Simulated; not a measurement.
Reaction (cleavage of the Si–B bond): `FC1=CB1[SiH3]` + `[SiH3]C[AsH2]` → `[SiH3]C[AsH][SiH3]` + `FC1=CB1`

Isolated molecules relaxed with PBE0-D4/def2-TZVP; ΔE leaves out vibrations. CCSD(T)/CBS is the MP2 limit (def2-TZVPP, def2-QZVPP) plus CCSD(T) − MP2 in def2-TZVPP, frozen cores. DFT in def2-TZVPP. For As outer-core shells are correlated without core-valence functions, which leaves a few kJ/mol of doubt a bond. Scalar relativity is left out up to krypton. Each species was taken in one conformer, which may not be the lowest.

Is it downhill or uphill in electronic energy at CCSD(T)/CBS, and by how much? (Estimate.)

Computed: Downhill: ΔE = -28.3 kJ/mol.

What do these levels give: PBE-D4, ωB97X-V, r2SCAN, HF/def2-TZVPP, CCSD(T)/def2-TZVPP, HF/def2-QZVPP? (Estimate.)

Computed: PBE-D4 -26.0, ωB97X-V -24.9, r2SCAN -26.1, HF/def2-TZVPP -24.6, CCSD(T)/def2-TZVPP -24.5, HF/def2-QZVPP -24.6 kJ/mol.

Largest T1 diagnostic among the species: 0.013.

The D4 term adds −4.5 kJ/mol with B3LYP and −2.5 kJ/mol with PBE0; it sums over pairs of atoms, weighted by their polarisabilities, and B3LYP, whose exchange is more repulsive, gets the larger term.

B3LYP here is the variant with VWN-RPA as its local correlation; programs differ in this.

Wall-clock times of runs on species here (6 to 13 atoms): PBE-D4/def2-TZVPP single point (4 runs), 0.7 to 3.9 s each on 2 to 4 threads; PBE0-D4/def2-TZVP vibrational analysis (3 runs), 20 s to 3.5 min each on 2 threads. They ran on AMD EPYC 9R45 or Arm Neoverse V1. The hosts were shared with other jobs. The program was a development build.
